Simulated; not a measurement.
No5+, configuration [Rn] 5f10 7s1 (not the ground configuration).

All-electron calculation, scalar-relativistic Kohn-Sham, PBEsol, spin-polarised, spherical densities, finite nucleus; open shells are filled with parallel spins first (spin-orbit coupling, left out, can overturn this in heavy ions); Fermi nuclear charge, rms radius 5.9 fm (estimated from 0.836 A^(1/3) + 0.57 fm). Program: a radial shooting solver on a logarithmic mesh with Libxc functionals.

Energy parts (eV):
| part | energy |
|---|---|
| total | -993938.13 |
| kinetic | 1228184.24 |
| electron-nucleus | -2563892.77 |
| Hartree | 357010.57 |
| exchange-correlation | -15240.17 |

Orbitals (lengths in bohr, moments of r in powers of bohr; <r^-3> diverges for s and p1/2):
orbital  occ.  eigenvalue (eV)       <r^4>      <r>  <r^-3>
1s up       1        -149971.5   1.107e-07  0.01162       -
1s down     1        -149971.5   1.107e-07  0.01162       -
2s up       1        -29285.09  0.00001433  0.04871       -
2s down     1        -29285.04  0.00001433  0.04871       -
2p up       3        -23334.31  0.00001474  0.04692   74680
2p down     3        -23334.26  0.00001474  0.04692   74680
3s up       1        -7687.607   0.0005043   0.1261       -
3s down     1        -7686.874   0.0005042   0.1261       -
3p up       3        -6073.322   0.0006591   0.1329   18880
3p down     3        -6072.538   0.0006590   0.1329   18880
3d up       5        -4890.194   0.0005179   0.1216    1885
3d down     5        -4889.560   0.0005178   0.1216    1885
4s up       1        -2127.451    0.009688   0.2703       -
4s down     1        -2126.951    0.009688   0.2703       -
4p up       3        -1602.368     0.01432   0.2960    5241
4p down     3        -1601.931     0.01431   0.2960    5240
4d up       5        -1151.608     0.01752   0.3057   486.4
4d down     5        -1151.116     0.01750   0.3056   486.3
4f up       7        -701.7888     0.01735   0.2944   112.8
4f down     7        -701.0576     0.01732   0.2944   112.8
5s up       1        -554.2544      0.1532   0.5449       -
5s down     1        -552.1213      0.1525   0.5442       -
5p up       3        -384.1927      0.2614   0.6191    1387
5p down     3        -381.5668      0.2603   0.6183    1393
5d up       5        -227.2970      0.4790   0.7084   110.1
5d down     5        -224.3765      0.4790   0.7079   110.5
5f up       7         -82.0533       1.750   0.9231   15.91
5f down     3         -79.2037       1.805   0.9279   15.83
6s up       1        -135.9035       3.011    1.147       -
6s down     1        -133.5505       3.057    1.152       -
6p up       3         -91.8174       6.693    1.394   262.0
6p down     3         -89.9832       6.769    1.399   257.6
7s up       1         -49.0620       57.01    2.419       -
7s down     0         -47.3664       57.62    2.425       -

The highest occupied level is 7s up at -49.062 eV. Spin moment in Bohr magnetons: 5. The density falls to 0.001 e/bohr^3 at r = 3.54 bohr. Summed over all electrons, <r^2> = 45.01 bohr^2, which gives a Langevin (diamagnetic) susceptibility term of -35.6 x 10^-6 cm^3/mol.

Timing: the calculation behind this took 0.5 s on one thread (processor not recorded).
